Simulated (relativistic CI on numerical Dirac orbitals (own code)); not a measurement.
**Hyperfine structure of Ac62+, mass number 227**

Computed by Dirac-Coulomb-Breit CI, KLI orbitals optimised for each configuration, a model potential for QED, unscaled Slater integrals (own radial code, finite nucleus).

CI space (outside the closed core [Ne]): 3s2 3p6 3d9, 3s2 3p5 3d10, 3s 3p6 3d10, 3s2 3p6 3d8 4s, 3s2 3p6 3d8 4p, 3s2 3p4 3d10 4s, 3s2 3p6 3d8 4d, 3s2 3p5 3d9 4s, 3s2 3p4 3d10 4p, 3s2 3p6 3d8 4f, 3s2 3p4 3d10 4d, 3s2 3p5 3d9 4p, 3s 3p5 3d10 4s, 3s2 3p6 3d7 4s2, 3s 3p5 3d10 4p, 3s2 3p5 3d9 4d. Levels of other configurations are missing.

Nuclear spin I = 3/2, μ = 1.1 μN, Q = 1.74 b (tables of Stone and Pyykkö). The electronic factors are computed for point nuclear moments, without core polarisation or the Bohr-Weisskopf and QED corrections.

```
                Level  E (10³ cm⁻¹)  A (GHz)  B (GHz)
   3s2 3p6 3d9 2D_5/2           0.0    54.02     -267
   3s2 3p6 3d9 2D_3/2        1307.6    143.9     -238
 3s2 3p5 3d10 2P°_3/2        5289.0    270.4    -1340
 3s2 3p5 3d10 2P°_1/2       11614.1     3495         
   3s 3p6 3d10 2S_1/2       14249.0    10360         
3s2 3p6 3d8 4s 4F_9/2       20550.1    461.1     -201
3s2 3p6 3d8 4s 2F_7/2       20582.7   -352.4     -186
3s2 3p6 3d8 4s 2S_1/2       20872.9     3714
```

Levels with J = 0, under 50 % of one LS term, or S terms without an open s electron are left out. Small factors come from cancelling terms and can be off by tens of per cent or more.

At this charge energies of transitions that change n are usually good to better than 1 %, and those within a shell (Δn = 0) to a few per cent.

(1) Give the hyperfine levels of 3s2 3p6 3d9 2D_5/2 relative to its centre of gravity.

## Answers

(1) With K = F(F + 1) − I(I + 1) − J(J + 1), E = AK/2 + B[¾K(K + 1) − I(I + 1)J(J + 1)]/[2I(2I − 1)J(2J − 1)]: F = 1: -470.2, F = 2: -148.9, F = 3: 133.1, F = 4: 136 GHz.

LS names give the leading component of a level, which can be under half, so a name can repeat, a term be missing and a line seem to break the LS rules.

Run time: the run behind this took 0.72 s of wall time on one thread (processor not recorded).
